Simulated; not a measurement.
Reactions of `O[BH][SnH2][OH]`.

Computed with an electronic-structure code on PBE0-D4/def2-TZVP structures; ΔE is electronic, products minus reactants. CBS: MP2 limit from def2 TZ/QZ plus the TZ coupled-cluster correction, frozen cores. This one scheme is used for every species. DFT in def2-TZVPP. Elements past krypton have def2 core potentials. For Br, Se, Sn outer-core shells are correlated without core-valence functions, which leaves a few kJ/mol of doubt a bond. Scalar relativity is left out up to krypton. One conformer a species, not always the lowest.

| reaction | HF/CBS(def2) (kJ/mol) | PBE-D4 (kJ/mol) | PBE0-D4 (kJ/mol) |
| --- | --- | --- | --- |
| `O[BH][SnH2][OH]` + HCl → `OBCl` + `[OH][SnH3]` | -124 | -107 | -110 |
| `O[BH][SnH2][OH]` + HBr → `[OH][SnH2][Br]` + `BO` | -151 | -116 | -121 |
| `O[BH][SnH2][OH]` + `CN(C)CO` → `O[CH2][SnH2][OH]` + `CN(C)BO` | -138 | -129 | -131 |
| `O[BH][SnH2][OH]` + H₂Se → `[OH][SnH2][SeH]` + `BO` | -111 | -92 | -96 |
| `O[BH][SnH2][OH]` → `[BH2][SnH]([OH])[OH]` | 105 | 123 | 124 |
| `O[BH][SnH2][OH]` + NH₃ → `[NH2][SnH2][OH]` + `BO` | -22 | 2 | 0 |
| `O[BH][SnH2][OH]` + `C=S` → `[BH2][SnH2][OH]` + `OC=S` | 159 | 150 | 154 |
| `O[BH][SnH2][OH]` + H–F → `[OH][SnH2][F]` + `BO` | -107 | -72 | -70 |
| `O[BH][SnH2][OH]` + `NC=O` → `O=C[NH][SnH2][OH]` + `BO` | -51 | -34 | -36 |
| `O[BH][SnH2][OH]` + `NCS` → `OBNCS` + `[OH][SnH3]` | -137 | -133 | -135 |

Task: Give the CCSD(T)/CBS values in the same order. (Best estimate.)

Result: The calculation gave: -105, -126, -136, -100, 109, -9, 169, -75, -52, -130 kJ/mol.

Largest T1 diagnostic: 0.018, for `OC=S`.

Wall-clock times of runs on species here (2 to 14 atoms): PBE-D4/def2-TZVPP single point (24 runs), 0.2 to 3.1 s each; PBE0-D4/def2-TZVP vibrational analysis (20 runs), 1.2 s to 3.4 min each. They ran on 2 to 4 threads of various AMD EPYC, Arm Neoverse and Intel Xeon processors (where recorded). Some hosts were shared, so the times are rough. The program was a development build.
